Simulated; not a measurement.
Abridged output of a molecular run:

```
Functional definition: HF
1520 factors; integrals over basis functions are off by at most 1.2e-3 eV
mean field evaluation 1: about -11002.2564 eV, gradient 5.7e1 eV
mean field evaluation 2: about -11002.4202 eV, gradient 5.7e1 eV
mean field evaluation 4: about -11008.4379 eV, gradient 3.7e0 eV
mean field evaluation 8: about -11008.5070 eV, gradient 2.6e-1 eV
mean field -11008.50731572 eV, -404.5551820183 hartree, gradient 5.9e-6 eV, S^2 0.000000; 0 other end points of the search recorded, 0 dependent functions left out
7 core orbitals not correlated: weight in the atoms' cores, before any rotation towards them, 1.000 or more for the frozen orbitals, at most 0.000 for the correlated occupied ones
reference -11008.50731572 eV, -404.5551820183 hartree; 18, 18 occupied and 202, 202 virtual orbitals, 1520 factors
second order -27.24030804 eV of doubles, -0.00000000 eV of singles
cycle   1  -26.84495722 eV  change    4.0e-1 eV  update   1.2e-1
cycle   2  -27.47190742 eV  change   -6.3e-1 eV  update   3.5e-2
cycle   3  -27.62285895 eV  change   -1.5e-1 eV  update   1.9e-2
cycle   4  -27.60958691 eV  change    1.3e-2 eV  update   4.6e-3
cycle   5  -27.60680254 eV  change    2.8e-3 eV  update   2.0e-3
cycle   6  -27.60779211 eV  change   -9.9e-4 eV  update   6.5e-4
cycle   7  -27.60761377 eV  change    1.8e-4 eV  update   2.6e-4
cycle   8  -27.60750671 eV  change    1.1e-4 eV  update   7.7e-5
cycle   9  -27.60753007 eV  change   -2.3e-5 eV  update   2.8e-5
perturbative correction -0.94935242 eV, -0.0348880579 hartree
Total energy: -11037.06419820 eV, -405.6046280932 hartree
```

Its atoms:

Cartesian coordinates in Å:
```
C 0.1868 1.1554 -1.0778
Sn 0.3839 -0.2610 0.4872
O -0.9648 0.0089 1.8942
O -0.0393 -1.9721 -0.3865
H 1.0446 1.0928 -1.7471
H 0.1214 2.1616 -0.6648
H -0.7200 0.9303 -1.6390
H 1.8406 -0.3612 1.3664
H -1.8657 -0.0268 1.5649
H 0.0125 -2.7279 0.2026
```

Problem. Which basis set was used?
A. cc-pV(D+d)Z
B. def2-TZVPPD
C. def2-QZVPP
D. def2-TZVPP

Solution. D. It gives 227 functions.

Problem. Write the keys of the input that set method, charge and spin (a neutral closed shell needs none for the last two).

Solution. 
```yaml
correlation: {method: ccsd_t}
```

Wall time of a run on this molecule (10 atoms): CCSD(T)/def2-TZVPP single point, 5.5 s. It ran on one NVIDIA H100 GPU, with 2 threads of AMD EPYC 7R13. The host and GPU were shared with other jobs. The program was a development build.
